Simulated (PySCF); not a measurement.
C2H7NOTe, SMILES CN(C)[Te]O.

Geometry optimised at PBE0-D3(BJ)/def2-SVP. This is a generated structure with no PubChem entry under its InChIKey; it may be hypothetical. The def2 effective core potentials stand for the cores of Te; spin–orbit coupling is left out. One conformer was computed; it need not be the lowest.

Two levels are set side by side: TDDFT-PBE/def2-SVPD (PySCF) and TDDFT-LC-ωPBE/def2-SVPD (PySCF). Vertical, same geometry. The lowest singlet is HOMO→LUMO 99 % with PBE and HOMO→LUMO 80 % with the other functional; states are paired by order. Differences are taken from unrounded values.

| quantity | TDDFT-LC-ωPBE |
|---|---|
| lowest singlet excitation (eV) | 3.54 |
| lowest triplet excitation (TDA) (eV) | 2.76 |
| first bright state (f over 0.05) (eV) | 5.56 |
| its oscillator strength | 0.05 |

### Question
What does TDDFT-PBE give, and how far is it from TDDFT-LC-ωPBE? (The exact figures need the calculation; the answer reports its results.)

### Answer

| quantity | TDDFT-PBE | TDDFT-PBE minus TDDFT-LC-ωPBE |
|---|---|---|
| lowest singlet excitation (eV) | 3.21 | -0.33 |
| lowest triplet excitation (TDA) (eV) | 2.58 | -0.18 |
| first bright state (f over 0.05) (eV) | 4.77 | -0.79 |
| its oscillator strength | 0.06 | 0.01 |

Functionals without exact exchange tend to place singlet excitations lower, as here. Differences between two approximate levels are no errors against the true value.

Rough cost on one machine, each run with all the roots and properties that it gave: TDDFT-LC-ωPBE against TDDFT-PBE about 5 times.
